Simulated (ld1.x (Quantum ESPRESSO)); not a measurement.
# PBE TM dataset for Pr, fully relativistic all-electron reference.

| Item | Value |
| --- | --- |
| Element | Pr |
| Generator | ld1.x (Quantum ESPRESSO) 7.5 |
| Type | norm-conserving Troullier–Martins (Kleinman–Bylander form) |
| Functional | PBE |
| Relativity | fully relativistic |
| Frozen core | [Kr] 4d10 |
| Valence charge | 13 |
| Reference configuration | 4f3 5s2 5p6 5d0 6s1 6p0 (charge +1) |
| Partial waves | 5s (bound): rc 2.20 bohr; 5p (bound): rc 2.00 bohr; 5d (bound, empty): rc 2.45 bohr; 4f (bound): rc 1.85 bohr |
| Local potential | all-electron potential smoothed inside 1.40 bohr (lloc = -1) |
| Core correction | a·sin(br)/r model core inside 1.70 bohr |

Open shells are filled in proportion to 2j + 1 (rel_dist='average').

Occupied shells without a wave of their own: 6s. They enter only through the test configuration that unscreens the potential, and ld1.x also counts them in the model core charge.

(1) Is a potential produced?

## Answers

(1) No. ld1.x (Quantum ESPRESSO) 7.5 stopped with "run_pseudo: Errors in PS-KS equation": the pseudo-atom solver did not find the valence states with the expected number of nodes, which is the usual sign of a ghost state. Before that it printed "Warning: n=2, l=0 expected 1 nodes, found 2".

Time and hardware: the run behind this lasted 1.2 s of wall time on one thread (processor not recorded).
